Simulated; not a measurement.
Q: Spin polarisation of the 4f3 shell in Pr. Start: [Xe] 4f(up 1.5, down 1.5) 6s2; electrons of 4f are moved from spin down to spin up, other shells keep equal spins. Calculated with a radial shooting solver on a logarithmic mesh with Libxc functionals: scalar-relativistic Kohn-Sham, PBE, spin-polarised, spherical densities, point nucleus. Estimate the energy gained and the exchange splitting at a moment of 3 Bohr magnetons.

A: At moment 3 the spin-polarisation energy is -1.344 eV and the 4f exchange splitting 1.773 eV, that is 0.591 eV per Bohr magneton; E = -I m^2/4 would give I = 0.597 eV.

Timing: of two timed runs behind this, the shorter needed 0.22 s of wall time and the longer 0.31 s, on one thread (processor not recorded).
